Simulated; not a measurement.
The europium ion Eu2+, 61 electrons, occupied as [Xe] 4f7 (the NIST ground configuration).

Calculated with a radial shooting solver on a logarithmic mesh with Libxc functionals: scalar-relativistic Kohn-Sham, HCTH/407, spin-polarised, spherical densities, point nucleus; open shells are filled with parallel spins first (spin-orbit coupling, left out, can overturn this in heavy ions).

Energy parts (hartree):
part                       energy
total                 -10850.2972
kinetic                11623.6501
electron-nucleus      -26418.0365
Hartree                 4193.0731
exchange-correlation    -248.9839

Orbitals (lengths in bohr, moments of r in powers of bohr; <r^-3> diverges for s and p1/2; r(max) is where P^2 peaks):
1s up: occ. 1; eigenvalue (hartree) -1777.595; r(max) 0.01421; <1/r> 70.20
1s down: occ. 1; eigenvalue (hartree) -1777.595; r(max) 0.01421; <1/r> 70.20
2s up: occ. 1; eigenvalue (hartree) -292.5928; r(max) 0.08057; <1/r> 16.27
2s down: occ. 1; eigenvalue (hartree) -292.5902; r(max) 0.08057; <1/r> 16.27
2p up: occ. 3; eigenvalue (hartree) -260.8587; <r^-3> 10780; r(max) 0.06512; <1/r> 15.23
2p down: occ. 3; eigenvalue (hartree) -260.8569; <r^-3> 10780; r(max) 0.06512; <1/r> 15.24
3s up: occ. 1; eigenvalue (hartree) -64.82674; r(max) 0.2289; <1/r> 5.963
3s down: occ. 1; eigenvalue (hartree) -64.72844; r(max) 0.2288; <1/r> 5.970
3p up: occ. 3; eigenvalue (hartree) -54.94477; <r^-3> 2247; r(max) 0.2244; <1/r> 5.615
3p down: occ. 3; eigenvalue (hartree) -54.84665; <r^-3> 2253; r(max) 0.2243; <1/r> 5.622
3d up: occ. 5; eigenvalue (hartree) -41.72665; <r^-3> 304.6; r(max) 0.1836; <1/r> 5.331
3d down: occ. 5; eigenvalue (hartree) -41.65133; <r^-3> 305.5; r(max) 0.1834; <1/r> 5.338
4s up: occ. 1; eigenvalue (hartree) -13.34532; r(max) 0.5272; <1/r> 2.508
4s down: occ. 1; eigenvalue (hartree) -13.11382; r(max) 0.5271; <1/r> 2.508
4p up: occ. 3; eigenvalue (hartree) -10.09257; <r^-3> 498.1; r(max) 0.5503; <1/r> 2.307
4p down: occ. 3; eigenvalue (hartree) -9.86088; <r^-3> 497.4; r(max) 0.5499; <1/r> 2.306
4d up: occ. 5; eigenvalue (hartree) -5.55918; <r^-3> 56.14; r(max) 0.5728; <1/r> 2.028
4d down: occ. 5; eigenvalue (hartree) -5.32541; <r^-3> 55.99; r(max) 0.5722; <1/r> 2.026
4f up: occ. 7; eigenvalue (hartree) -0.68441; <r^-3> 7.098; r(max) 0.5907; <1/r> 1.445
4f down: occ. 0; eigenvalue (hartree) -0.47841; <r^-3> 6.520; r(max) 0.5940; <1/r> 1.370
5s up: occ. 1; eigenvalue (hartree) -2.20068; r(max) 1.226; <1/r> 0.9702
5s down: occ. 1; eigenvalue (hartree) -2.06334; r(max) 1.246; <1/r> 0.9432
5p up: occ. 3; eigenvalue (hartree) -1.41419; <r^-3> 68.20; r(max) 1.390; <1/r> 0.8200
5p down: occ. 3; eigenvalue (hartree) -1.31580; <r^-3> 61.25; r(max) 1.423; <1/r> 0.7884
5d up: occ. 0; eigenvalue (hartree) -0.51538; <r^-3> 3.465; r(max) 1.938; <1/r> 0.5209
5d down: occ. 0; eigenvalue (hartree) -0.48336; <r^-3> 2.870; r(max) 2.042; <1/r> 0.4925
6s up: occ. 0; eigenvalue (hartree) -0.52148; r(max) 3.192; <1/r> 0.3593
6s down: occ. 0; eigenvalue (hartree) -0.50370; r(max) 3.229; <1/r> 0.3668

The highest occupied level is 4f up at -18.624 eV. The density falls to 0.001 e/bohr^3 at r = 3.47 bohr. Spin moment in Bohr magnetons: 7. For comparison, the ionisation energy in NIST's Atomic Spectra Database is 24.84 eV (semi-empirical). In exact Kohn-Sham theory the highest level is minus the ionisation energy, but local and semilocal functionals leave it too shallow, through self-interaction and a potential that decays too fast; potentials with the right tail come closer.

Run time: the calculation behind this took 0.28 s of wall time on one thread (processor not recorded).
